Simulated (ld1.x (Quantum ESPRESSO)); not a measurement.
**Wu–Cohen PAW dataset for nickel (Ni), scalar-relativistic all-electron reference.**

* Element: Ni
* Generator: ld1.x (Quantum ESPRESSO) 7.5
* Type: PAW
* Functional: Wu–Cohen
* Relativity: scalar-relativistic
* Frozen core: [Ne] 3s2
* Valence charge: 16
* Reference configuration: 3p6 3d8 4s1.5 4p0.5
* Partial waves: 4s (bound): rcut 1.75, rcutus 2.20 bohr; 4s channel at 0.6 Ry: rcut 1.75, rcutus 2.20 bohr; 3p (bound): rcut 1.10, rcutus 1.20 bohr; 4p (bound): rcut 1.10, rcutus 1.20 bohr; 3d (bound): rcut 1.15, rcutus 1.40 bohr; 3d channel at 0.4 Ry: rcut 1.15, rcutus 1.40 bohr
* Local potential: all-electron potential smoothed inside 0.90 bohr (lloc = -1)
* Core correction: Bessel-smoothed model core inside 0.65 bohr
* Augmentation charge: PSQ, radius 1.15 bohr

All-electron outer shells of the reference configuration (Wu–Cohen, scalar-relativistic, ld1.x):

```json
{"shell": "2p", "level (eV)": "-845.72", "outermost node (bohr)": "–", "outermost maximum (bohr)": "0.16"}
{"shell": "3s", "level (eV)": "-111.87", "outermost node (bohr)": "0.30", "outermost maximum (bohr)": "0.64"}
{"shell": "3p", "level (eV)": "-72.35", "outermost node (bohr)": "0.27", "outermost maximum (bohr)": "0.65"}
{"shell": "3d", "level (eV)": "-9.92", "outermost node (bohr)": "–", "outermost maximum (bohr)": "0.63"}
{"shell": "4s", "level (eV)": "-6.34", "outermost node (bohr)": "0.92", "outermost maximum (bohr)": "2.21"}
{"shell": "4p", "level (eV)": "-1.66", "outermost node (bohr)": "1.00", "outermost maximum (bohr)": "3.06"}
```

Task: What does a ghost test show?

Result: Ghost state, extra bound levels that the all-electron valence spectrum of the same l lacks: s at -1049.4 eV (p not tested). A true bound ghost makes a file unfit for plane-wave use.

Task: Is the overlap operator S = 1 + Σ q|β⟩⟨β| positive definite (Bessel basis up to 400 Ry)?

Result: No: its lowest eigenvalue is -0.473, in the p channel, so the generalised eigenproblem breaks down once the basis is large enough.

Task: Tests: 3p6 3d8 4s2 4p0; 3p6 3d8 4s1 4p0; 3p6 3d8 4s0 4p0; 3p6 3d7 4s2 4p0; 3p6 3d8 4s1 4p1; 3p6 3d9 4s1 4p0; 3p6 3d7 4s2 4p1. Which has the largest error in its energy relative to the reference configuration, and how large is it?

Result: 3p6 3d7 4s2 4p1, with -12 meV (all-electron minus pseudo) on +8.30 eV.

Its overlap operator is not positive definite in a basis up to 400 Ry (lowest eigenvalue p -0.47), so the file is unfit for use: the generalised eigenproblem breaks down once the basis is large enough, and its test numbers describe a broken file.

Cost: the calculation behind this took 2.6 s of wall time on one thread (processor not recorded).
